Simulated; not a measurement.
Reaction (ligand exchange at the Si–C bond): `C[Si]C(C)C` + HBr → `C[Si]Br` + `CCC`

Computed with an electronic-structure code on PBE0-D4/def2-TZVP structures; ΔE is electronic, products minus reactants. CCSD(T)/CBS adds triple-zeta CCSD(T) − MP2 to the extrapolated MP2 energy (def2 sets, frozen cores). Functionals use def2-TZVPP. B3LYP here is the variant with VWN-RPA as its local correlation; programs differ in this. For Br outer-core shells are correlated without core-valence functions, which leaves a few kJ/mol of doubt a bond. Scalar relativity is left out up to krypton. Each species was taken in one conformer, which may not be the lowest.

```json
{"level": "revPBE-D4", "ΔE (kJ/mol)": "-152.1"}
{"level": "PBE0-D4", "ΔE (kJ/mol)": "-160.2"}
{"level": "r2SCANh-D4", "ΔE (kJ/mol)": "-163.6"}
{"level": "PBE-QIDH", "ΔE (kJ/mol)": "-162.2"}
{"level": "B3LYP", "ΔE (kJ/mol)": "-174.0"}
{"level": "HF/def2-SVP", "ΔE (kJ/mol)": "-176.9"}
{"level": "CCSD/def2-SVP", "ΔE (kJ/mol)": "-155.4"}
{"level": "CCSD/CBS(def2)", "ΔE (kJ/mol)": "-161.0"}
```

(1) What does CCSD(T)/CBS give? (An estimate is asked.)

Largest T1 diagnostic among the species: 0.011.

Answers

(1) The program gave: -158.0 kJ/mol. The listed levels differ from it by 5.9, -2.2, -5.6, -4.2, -16.0, -18.9, 2.6, -3.0 kJ/mol.

In def2-TZVPP, CCSD(T) changes the Hartree–Fock value by +29.5 kJ/mol (the triples alone add +3.0 kJ/mol) and MP2 changes it by +26.7 kJ/mol. The D4 term adds +12.2 kJ/mol with B3LYP and +7.0 kJ/mol with PBE0; it sums over pairs of atoms, weighted by their polarisabilities, and B3LYP, whose exchange is more repulsive, gets the larger term.

CCSD(T)/CBS has its own doubt, a few kJ/mol and more with outer-core shells, so smaller differences from it don't rank the levels.

Wall-clock times of runs on species here (2 to 15 atoms): revPBE-D4/def2-TZVPP single point (4 runs), 0.59 to 3 s each; PBE-D4/def2-TZVPP single point (4 runs), 0.55 to 3.8 s each; PBE0-D4/def2-TZVP relaxation (4 runs), 2.5 to 41 s each; PBE0-D4/def2-TZVP vibrational analysis (4 runs), 3.5 s to 4.3 min each. They ran on 2 to 4 threads of AMD EPYC 7R13 or Arm Neoverse V1 (where recorded). Some hosts were shared, so the times are rough. The program was a development build.
